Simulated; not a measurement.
What each rung costs, and what it gives

Saddle point of C2H6BFO, singlet (C₂H₆BFO ([CH3][O][B]([CH3])[F]) → C₂H₅BO ([CH3][B]1[CH2][O]1) + HF; bonds formed: B1–C4, F2–H5; bonds broken: B1–F2, C4–H5), PBE0-D4/def2-TZVP structure:

| atom | x (Å) | y (Å) | z (Å) |
| --- | --- | --- | --- |
| B1 | 0.1045 | -0.2108 | -0.2423 |
| F2 | -1.2683 | 0.2965 | -1.2376 |
| O3 | 1.2960 | 0.0625 | -0.8139 |
| C4 | 0.7316 | 1.2871 | -0.2381 |
| H5 | -0.7118 | 1.0448 | -0.6391 |
| C6 | -0.4206 | -1.3220 | 0.7004 |
| H7 | 0.6774 | 2.0780 | -0.9873 |
| H8 | 1.2175 | 1.6082 | 0.6798 |
| H9 | -1.3726 | -1.0662 | 1.1657 |
| H10 | 0.3112 | -1.5338 | 1.4835 |
| H11 | -0.5649 | -2.2443 | 0.1293 |

Barriers are electronic and count from the start structure reached by relaxing down the imaginary mode.

Basis: as named in each row; cores frozen in the correlated methods. B3LYP uses VWN-RPA correlation. Extrapolation: Hartree–Fock as exp(−7.88 √X), correlation as X^−2.97.

Times are rough, for one single point on 4 threads of a shared host (Arm Neoverse V1).

The estimate by CCSD(T) at an estimated basis limit (MP2 extrapolated from triple and quadruple zeta, plus CCSD(T) − MP2 in triple zeta) is 3.907 eV.

| method | basis | time (s) | barrier (eV) | method less estimate |
| --- | --- | --- | --- | --- |
| HF | STO-3G | under 1 | 5.963 | 2.056 |
| PBE-D4 | STO-3G | under 1 | 4.096 | 0.189 |
| SPW92 | def2-SVP | under 1 | 3.261 | -0.646 |
| B3LYP-D4 | 6-31G | under 1 | 4.225 | 0.318 |
| PBE-D4 | def2-SVP | under 1 | 3.388 | -0.519 |
| PBE0-D4 | def2-SVP | under 1 | 3.684 | -0.224 |
| SPW92 | def2-TZVPP | 1 | 3.264 | -0.643 |
| PBE-D4 | def2-TZVPP | 2 | 3.393 | -0.514 |
| BLYP-D4 | def2-TZVPP | 2 | 3.683 | -0.224 |
| B3LYP-D4 | def2-TZVPP | 2 | 3.895 | -0.013 |
| BHLYP-D4 | def2-TZVPP | 2 | 4.243 | 0.335 |
| PBE0-D4 | def2-TZVPP | 2 | 3.679 | -0.228 |
| CAM-B3LYP-D4 | def2-TZVPP | 2 | 3.958 | 0.051 |
| wB97M-V | def2-SVP | 4 | 3.771 | -0.136 |
| r2SCAN-D4 | def2-TZVPP | 4 | 3.649 | -0.258 |
| r2SCAN0-D4 | def2-TZVPP | 4 | 3.838 | -0.069 |
| PBE-QIDH | def2-TZVPP | 4 | 3.854 | -0.054 |
| B2PLYP | def2-TZVPP | 4 | 3.914 | 0.007 |
| RPA on PBE | def2-TZVPP | 4 | 3.825 | -0.082 |
| CCSD(T) | def2-SVP | 5 | 3.999 | 0.092 |
| wB97X-V | def2-TZVPP | 6 | 3.828 | -0.079 |
| wB97M-V | def2-TZVPP | 7 | 3.781 | -0.126 |
| B97M-V | def2-TZVPP | 8 | 3.840 | -0.067 |
| MP2 | def2-QZVPP | 19 | 3.803 | -0.105 |
| CCSD(T) | def2-TZVPP | 130 | 3.896 | -0.011 |

All methods are single points on the PBE0-D4 structures.

T1 diagnostic: at most 0.014.

Labels in which every atom is bracketed show which atoms are joined, not bond orders.
